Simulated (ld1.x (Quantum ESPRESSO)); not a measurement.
# W (Z = 74) PAW: all-electron and pseudo phase curves

tungsten (W), PAW, made with ld1.x (Quantum ESPRESSO) 7.5 (LDA (PZ), scalar-relativistic). Core [Kr] 4d10 4f14, reference 5s2 5p6 5d4 6s2 6p0. Waves: 5s (bound): rcut 1.80, rcutus 2.10 bohr; 6s (bound): rcut 1.80, rcutus 2.10 bohr; 5p (bound): rcut 1.65, rcutus 1.95 bohr; 6p (bound, empty): rcut 1.65, rcutus 1.95 bohr; 5d (bound): rcut 1.80, rcutus 2.50 bohr; 5d channel at 0.8 Ry: rcut 1.80, rcutus 2.50 bohr. Local part: all-electron potential smoothed inside 1.80 bohr (lloc = -1). Core correction: Bessel-smoothed model core inside 1.25 bohr. Augmentation charge: BESSEL, radius 1.20 bohr.

The phase is arctan(r·u′/u) with u = r·R(r), unwrapped; energies in Ry, scanned from -8 to 5 Ry. A pole is an energy at which the radial function vanishes at the test radius. The pseudo phase is shifted by a multiple of π to meet the all-electron one at the reference energy, and phase errors are pseudo minus all-electron; the curves can meet again beyond the range given. Levels narrower than the energy grid can be missing from the lists of poles.

A narrow feature of the pseudo curve, probably an extra level, lies near -0.32 Ry in the d channel; the grid steps over it, so the window and error are not given (n/a).

```csv
channel,radius (bohr),reference energy (Ry),"poles, all-electron","poles, pseudo",unbroken range about the reference energy with phases within 0.05 rad,phase error 1 Ry above the reference energy (rad)
s,2.69,-0.43,"-5.80, 1.96","-5.80, 1.98",below 4.9,+0.001
p,2.69,-0.11,"-3.11, 3.59","-3.11, 3.50",above -5.4,-0.006
d,2.69,-0.34,0.22,0.26,n/a,n/a
```

The ghost test of this file was not conclusive. Its overlap operator is not positive definite in a basis up to 400 Ry (lowest eigenvalue p -0.31, d -0.89), so the file is unfit for use: the generalised eigenproblem breaks down once the basis is large enough, and its test numbers describe a broken file.

Phases in the s channel:

```json
{"E (Ry)": "-8.00", "all-electron": "1.428", "pseudo": "1.428"}
{"E (Ry)": "-7.52", "all-electron": "1.422", "pseudo": "1.422"}
{"E (Ry)": "-7.04", "all-electron": "1.415", "pseudo": "1.415"}
{"E (Ry)": "-6.56", "all-electron": "1.406", "pseudo": "1.406"}
{"E (Ry)": "-6.08", "all-electron": "1.383", "pseudo": "1.383"}
{"E (Ry)": "-5.60", "all-electron": "-1.723", "pseudo": "-1.723"}
{"E (Ry)": "-5.12", "all-electron": "-1.747", "pseudo": "-1.747"}
{"E (Ry)": "-4.64", "all-electron": "-1.762", "pseudo": "-1.762"}
{"E (Ry)": "-4.16", "all-electron": "-1.778", "pseudo": "-1.778"}
{"E (Ry)": "-3.68", "all-electron": "-1.797", "pseudo": "-1.797"}
{"E (Ry)": "-3.20", "all-electron": "-1.821", "pseudo": "-1.821"}
{"E (Ry)": "-2.72", "all-electron": "-1.854", "pseudo": "-1.854"}
{"E (Ry)": "-2.24", "all-electron": "-1.902", "pseudo": "-1.902"}
{"E (Ry)": "-1.76", "all-electron": "-1.980", "pseudo": "-1.979"}
{"E (Ry)": "-1.28", "all-electron": "-2.127", "pseudo": "-2.127"}
{"E (Ry)": "-0.80", "all-electron": "-2.495", "pseudo": "-2.495"}
{"E (Ry)": "-0.32", "all-electron": "-3.471", "pseudo": "-3.471"}
{"E (Ry)": "0.16", "all-electron": "-4.221", "pseudo": "-4.221"}
{"E (Ry)": "0.64", "all-electron": "-4.483", "pseudo": "-4.482"}
{"E (Ry)": "1.12", "all-electron": "-4.603", "pseudo": "-4.602"}
{"E (Ry)": "1.60", "all-electron": "-4.674", "pseudo": "-4.672"}
{"E (Ry)": "2.08", "all-electron": "-4.724", "pseudo": "-4.722"}
{"E (Ry)": "2.56", "all-electron": "-4.765", "pseudo": "-4.762"}
{"E (Ry)": "3.04", "all-electron": "-4.804", "pseudo": "-4.799"}
{"E (Ry)": "3.52", "all-electron": "-4.845", "pseudo": "-4.836"}
{"E (Ry)": "4.00", "all-electron": "-4.894", "pseudo": "-4.880"}
{"E (Ry)": "4.48", "all-electron": "-4.962", "pseudo": "-4.937"}
{"E (Ry)": "4.96", "all-electron": "-5.073", "pseudo": "-5.022"}
```

Time and hardware: the run behind this took 1 s (wall time) on one thread (processor not recorded).
